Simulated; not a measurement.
The hassium ion Hs8+, configuration [Rn] 5f14. All-electron calculation, scalar-relativistic Kohn-Sham, PBE, spin-polarised, spherical densities, finite nucleus; Fermi nuclear charge, rms radius 5.97 fm (estimated from 0.836 A^(1/3) + 0.57 fm). Program: a radial shooting solver on a logarithmic mesh with Libxc functionals.

Normalised radial functions P(r) = r R(r), r in bohr:

| r | 6p | 5f |
|---|---|---|
| 0.000973 | 0.0050 | 0.0000 |
| 0.001308 | 0.0078 | 0.0000 |
| 0.001745 | 0.0120 | 0.0000 |
| 0.002346 | 0.0188 | 0.0000 |
| 0.003154 | 0.0290 | 0.0000 |
| 0.004207 | 0.0438 | 0.0000 |
| 0.005656 | 0.0657 | 0.0001 |
| 0.007604 | 0.0961 | 0.0002 |
| 0.01022 | 0.1351 | 0.0005 |
| 0.01363 | 0.1779 | 0.0013 |
| 0.01833 | 0.2159 | 0.0037 |
| 0.02465 | 0.2259 | 0.0099 |
| 0.03314 | 0.1763 | 0.0253 |
| 0.0442 | 0.0473 | 0.0595 |
| 0.05942 | -0.1471 | 0.1318 |
| 0.07989 | -0.2972 | 0.2624 |
| 0.1074 | -0.2361 | 0.4527 |
| 0.1433 | 0.0765 | 0.6395 |
| 0.1926 | 0.3976 | 0.6887 |
| 0.259 | 0.2801 | 0.4184 |
| 0.3454 | -0.2692 | -0.1764 |
| 0.4643 | -0.6071 | -0.8688 |
| 0.6243 | -0.1434 | -1.2376 |
| 0.8394 | 0.7072 | -1.1210 |
| 1.119 | 1.1011 | -0.7361 |
| 1.505 | 0.8420 | -0.3425 |
| 2.024 | 0.3609 | -0.1058 |
| 2.721 | 0.0809 | -0.0189 |
| 3.629 | 0.0085 | -0.0017 |
| 4.879 | 0.0003 | -0.0001 |

6p: eigenvalue -148.18 eV, 4 radial nodes at r = 0.0477, 0.135, 0.304, 0.657 bohr, <r> = 1.23 bohr, 90 % of the charge inside 1.73 bohr. 5f: eigenvalue -148.05 eV, 1 radial node at r = 0.321 bohr, <r> = 0.787 bohr, 90 % of the charge inside 1.19 bohr.

Run time: the run behind this needed 0.55 s of wall time on one thread (processor not recorded).
